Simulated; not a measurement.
The numbers below are computed, except where a source is named.
Problem. These are the eigenvalues of the occupied orbitals of an atom or ion with whole-number occupations (eV). Level of theory: non-relativistic Kohn-Sham, LDA (Slater exchange, Perdew-Wang correlation), spin-polarised, spherical densities, point nucleus (a radial shooting solver on a logarithmic mesh with Libxc functionals).

orbital  eigenvalue
1s        -85184.99
2s        -14555.21
2p        -14044.42
3s        -3594.678
3p        -3348.695
3d        -2887.894
4s        -894.2836
4p        -784.5834
4d        -580.9419
4f        -302.5002
5s        -230.2076
5p        -191.1632
5d        -125.3092

Which element is it, and in what charge state? The configuration may be excited. Open shells, if any, are filled with parallel spins first.

Solution. Z = 85, astatine, charge +7: At7+ in [Xe] 4f14 5d10. The list shows which subshells hold electrons but not how many an open one holds; the 1s level, -3130.5 hartree, gives Z - s = 79.1 by -(Z - s)^2/2, which with screening narrows Z to a few neighbours, and the depths of the outer levels then fix element, charge and occupations together.

Timing: the calculation behind this took 1.7 s of wall time on one thread (processor not recorded).
